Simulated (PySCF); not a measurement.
```xyz
3
charge 0 multiplicity 1, angstrom
No   -0.0088    0.0000    0.0000
H     1.1303    0.0000    1.6800
H     1.1303    0.0000   -1.6800
```

All numbers come from PySCF, PBE0, basis No Stuttgart RSC 1997 with ECP60, H def2-TZVP (scalar-relativistic core potentials, no spin–orbit coupling, density fitting).

This geometry of NoH2 is a stationary point at this level.

(1) What is the point group?

(2) Is it a minimum?

(3) Give the atomic charges and bond orders.

(4) Give the ideal-gas entropy at 298.15 K and 1 bar by parts.

## Answers

(1) C2v.

(2) Yes: all harmonic wavenumbers are real.

(3) 
```
atom  Mulliken  Löwdin  polar tensor  Mayer order to No1
 No1      0.86    0.79          1.07                   –
H2,3     -0.43   -0.39         -0.54                0.75
```

(4) translation 178.3, rotation 62.7, vibration 2.9, spin 0.0; total 243.9 J/(mol K).

This need not be the most stable arrangement of these atoms. With an element this heavy the missing spin–orbit coupling can shift these numbers.

Timing: the PySCF run behind this (3 atoms in its input) needed 46 s (wall time) on 2 threads of Intel Xeon 6975P-C (Granite Rapids). The host was shared with other jobs.
